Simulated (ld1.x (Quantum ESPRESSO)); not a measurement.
**BLYP ultrasoft dataset for Es (Z = 99), scalar-relativistic all-electron reference.**

ld1.x (Quantum ESPRESSO) 7.5 was run on this input:

```
&input
   title='Es', zed=99., rel=1, dft='BLYP', iswitch=3,
   config='[Rn] 5f10 6d1 7s2 7p0',
   nld=4, rlderiv=4.70, eminld=-3.0, emaxld=5.0, deld=0.02
 /
 &inputp
   pseudotype=3, tm=.true., lloc=-1, rcloc=2.90,
   nlcc=.true., rcore=0.65,
   file_pseudopw='Es.UPF', file_wfcaegen='ae.wfc', file_wfcncgen='nc.wfc', file_beta='beta', file_chi='chi', file_wfcusgen='us.wfc'
 /
8
7S  1  0   2.00   0.00  2.35  2.60  0.0
7S  1  0   0.00   0.25  2.35  2.60  0.0
7P  2  1   0.00   0.00  3.45  4.35  0.0
7P  2  1   0.00   0.35  3.45  4.35  0.0
6D  3  2   1.00   0.00  3.30  4.10  0.0
6D  3  2   0.00   4.35  3.30  4.10  0.0
5F  4  3  10.00   0.00  0.90  1.05  0.0
5F  4  3   0.00   0.05  0.90  1.05  0.0
 &test
   configts(1)='5f10 6d1 7s2 7p0'
 /
```

Command:

```bash
ld1.x < Es.in > Es.out
```

The program printed (shortened: banner, matrices, multipoles, cross overlaps and the repeated all-electron block are left out):

```
[... start of the log left out ...]

     Computing logarithmic derivative in   4.70511
       Zero norm: self consistency problem; state:  3 (l=  0, j=0.0)

       Warning: n=4, l=3 expected 0 nodes, found 1
       Setting wfc to zero for this iteration
       (This warning will only be printed once per wavefunction)

       Zero norm: self consistency problem; state:  1 (l=  3, j=0.0)

       Warning: n=3, l=2 expected 0 nodes, found 1
       Setting wfc to zero for this iteration
       (This warning will only be printed once per wavefunction)

       Zero norm: self consistency problem; state:  2 (l=  2, j=0.0)
       Zero norm: self consistency problem; state:  3 (l=  0, j=0.0)
       Zero norm: self consistency problem; state:  3 (l=  0, j=0.0)
       Zero norm: self consistency problem; state:  1 (l=  3, j=0.0)
       Zero norm: self consistency problem; state:  2 (l=  2, j=0.0)
       Zero norm: self consistency problem; state:  3 (l=  0, j=0.0)
       Zero norm: self consistency problem; state:  1 (l=  3, j=0.0)
       Zero norm: self consistency problem; state:  2 (l=  2, j=0.0)
       Zero norm: self consistency problem; state:  3 (l=  0, j=0.0)
       Zero norm: self consistency problem; state:  1 (l=  3, j=0.0)
       Zero norm: self consistency problem; state:  2 (l=  2, j=0.0)
       Zero norm: self consistency problem; state:  3 (l=  0, j=0.0)
       Zero norm: self consistency problem; state:  1 (l=  3, j=0.0)
       Zero norm: self consistency problem; state:  2 (l=  2, j=0.0)
       Zero norm: self consistency problem; state:  3 (l=  0, j=0.0)

 %%%%%%%%%%%%%%%%%%%%%%%%%%%%%%%%%%%%%%%%%%%%%%%%%%%%%%%%%%%%%%%%%%%%%%%%%%%%%%
     Error in routine run_pseudo (1):
     Errors in PS-KS equation
 %%%%%%%%%%%%%%%%%%%%%%%%%%%%%%%%%%%%%%%%%%%%%%%%%%%%%%%%%%%%%%%%%%%%%%%%%%%%%%

     stopping ...
```

The run stopped because the pseudo-atom solver did not find the valence states with the expected number of nodes, which is the usual sign of a ghost state.

The run took about 0.74 s on one core of a shared server CPU.
